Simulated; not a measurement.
Species: Es41+. Configuration: [Kr] 4d10 4f12.

Calculated with a radial shooting solver on a logarithmic mesh with Libxc functionals: Dirac Kohn-Sham, relativistic LDA (MacDonald-Vosko exchange, VWN5 correlation), spin-unpolarised, spherical densities, finite nucleus; open shells fill j = l - 1/2 first; Fermi nuclear charge, rms radius 5.85 fm (estimated from 0.836 A^(1/3) + 0.57 fm).

Energy parts (eV):
total: -896375.63
kinetic: 1144537.07
electron-nucleus: -2266473.88
Hartree: 235948.04
exchange-correlation: -10386.87

Orbitals (lengths in bohr, moments of r in powers of bohr; <r^-3> diverges for s and p1/2):
| orbital | occ. | eigenvalue (eV) | <1/r> | <r^4> | <r^-3> | <r> |
|---|---|---|---|---|---|---|
| 1s1/2 | 2 | -138999.1 | 139.7 | 1.341e-07 | - | 0.01227 |
| 2s1/2 | 2 | -27962.27 | 35.96 | 0.00001743 | - | 0.05056 |
| 2p1/2 | 2 | -27130.44 | 35.98 | 9.696e-06 | - | 0.04047 |
| 2p3/2 | 4 | -21670.09 | 24.75 | 0.00002078 | 45810 | 0.05162 |
| 3s1/2 | 2 | -8321.481 | 13.02 | 0.0006110 | - | 0.1317 |
| 3p1/2 | 2 | -7934.624 | 12.94 | 0.0005081 | - | 0.1230 |
| 3p3/2 | 4 | -6642.890 | 9.950 | 0.0008795 | 11830 | 0.1428 |
| 3d3/2 | 4 | -6035.537 | 9.860 | 0.0005415 | 2130 | 0.1224 |
| 3d5/2 | 6 | -5782.704 | 9.303 | 0.0006305 | 1568 | 0.1281 |
| 4s1/2 | 2 | -3226.379 | 5.707 | 0.01111 | - | 0.2798 |
| 4p1/2 | 2 | -3046.148 | 5.612 | 0.01092 | - | 0.2760 |
| 4p3/2 | 4 | -2678.450 | 4.590 | 0.01721 | 3454 | 0.3110 |
| 4d3/2 | 4 | -2393.929 | 4.443 | 0.01640 | 602.9 | 0.3019 |
| 4d5/2 | 6 | -2325.637 | 4.250 | 0.01841 | 433.0 | 0.3116 |
| 4f5/2 | 6 | -1954.906 | 4.046 | 0.01490 | 115.8 | 0.2884 |
| 4f7/2 | 6 | -1934.950 | 3.974 | 0.01568 | 107.6 | 0.2928 |
| 5s1/2 | 0 | -1660.937 | 2.938 | 0.1198 | - | 0.5169 |
| 5p1/2 | 0 | -1578.690 | 2.869 | 0.1266 | - | 0.5219 |
| 5p3/2 | 0 | -1445.521 | 2.497 | 0.1783 | 1301 | 0.5696 |

The highest occupied level is 4f7/2 at -1934.9 eV. The electron density at the nucleus is 1.095e+07 e/bohr^3. The density falls to 0.001 e/bohr^3 at r = 0.96 bohr. Summed over all electrons, <r^2> = 3.417 bohr^2, which gives a Langevin (diamagnetic) susceptibility term of -2.71 x 10^-6 cm^3/mol.

Run time: the calculation behind this took 0.12 s of wall time on one thread (processor not recorded).
